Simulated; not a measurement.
`C[CH](C)[AlH][NH2]` + `N=CC(N)=O` → `N=[CH][AlH][NH2]` + `CC(C)C(N)=O`  (formal exchange of groups at the Al–C bond)

Computed with an electronic-structure code on PBE0-D4/def2-TZVP structures; ΔE is electronic, products minus reactants. CCSD(T)/CBS adds triple-zeta CCSD(T) − MP2 to the extrapolated MP2 energy (def2 sets, frozen cores). DFT in def2-TZVPP. Each species was taken in one conformer, which may not be the lowest.

```json
{"level": "PBE-D4", "ΔE (kJ/mol)": "11.7"}
{"level": "r2SCAN0-D4", "ΔE (kJ/mol)": "7.7"}
{"level": "B2PLYP", "ΔE (kJ/mol)": "4.4"}
{"level": "RPA@PBE/def2-TZVPP", "ΔE (kJ/mol)": "-1.2"}
```

Question: What does CCSD(T)/CBS give? (Estimate.)

Answer: Computed: +1.2 kJ/mol. The listed levels differ from it by 10.5, 6.5, 3.2, -2.4 kJ/mol.

Question: What do rigid-rotor, harmonic-oscillator terms from PBE0-D4/def2-TZVP frequencies (298.15 K, 1 bar) make of the CCSD(T)/CBS value? (An estimate is asked.)

Answer: the program gave: ΔZPE = -0.2 kJ/mol, ΔH = +1.9 kJ/mol, ΔS = 14 J/(mol·K), ΔG = -2.3 kJ/mol. Modes under 50 cm⁻¹ make the entropy rough.

Largest T1 diagnostic among the species: 0.015.

Leaving LDA and LC-ωPBE aside and taking each functional with its dispersion term where it has one, the values, not all of them listed here, spread over 8.6 kJ/mol, from ωB97X-V to PBE-D4. LDA lies +4.6 kJ/mol from PBE without D4. From BLYP to BHLYP (50 % exact exchange), in def2-TZVPP and without D4, ΔE moves by −4.2 kJ/mol. In def2-TZVPP, CCSD(T) changes the Hartree–Fock value by +5.3 kJ/mol (the triples alone add +1.1 kJ/mol) and MP2 changes it by +8.1 kJ/mol.

CCSD(T)/CBS has its own doubt, a few kJ/mol and more with outer-core shells, so smaller differences from it don't rank the levels.

Wall-clock times of runs on species here (9 to 15 atoms): PBE0-D4/def2-TZVPP single point (4 runs), 1.9 to 7 s each on 2 to 4 threads, plus one NVIDIA H100 GPU for 2 of the runs; PBE0-D4/def2-TZVP vibrational analysis (4 runs), 82 s to 3.3 min each on 2 to 4 threads, plus one NVIDIA H100 GPU for 2 of the runs. They ran on AMD EPYC 7R13 or Arm Neoverse V2 (where recorded). Some hosts and some GPUs were shared, and the program was a development build.
